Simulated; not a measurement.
Results at the PBE0-D4/def2-TZVP geometry: HOMO–LUMO gap (ωB97M-V/def2-TZVPP) 10.97 eV; size of the dipole moment (ωB97M-V/def2-TZVPP) 1.92 D; HOMO energy (PBE/def2-TZVPP) -5.32 eV.

Each molecule was computed in one conformer, which needn't be the lowest.

Task: Which molecule gave them?
A. `C=C(S)OC`
B. `NC[SeH]`
C. `[BH2][SnH2][CH2]F`
D. `BNC(C)=O`

Result: A. The others give `[BH2][SnH2][CH2]F`: 9.22, 1.32, -6.47; `BNC(C)=O`: 11.10, 3.82, -6.17; `NC[SeH]`: 10.63, 2.42, -5.41.

Wall-clock time of a run on species here: PBE0-D4/def2-TZVP vibrational analysis, 1.9 min. It ran on 2 threads of Arm Neoverse V1. Shared host; development build.
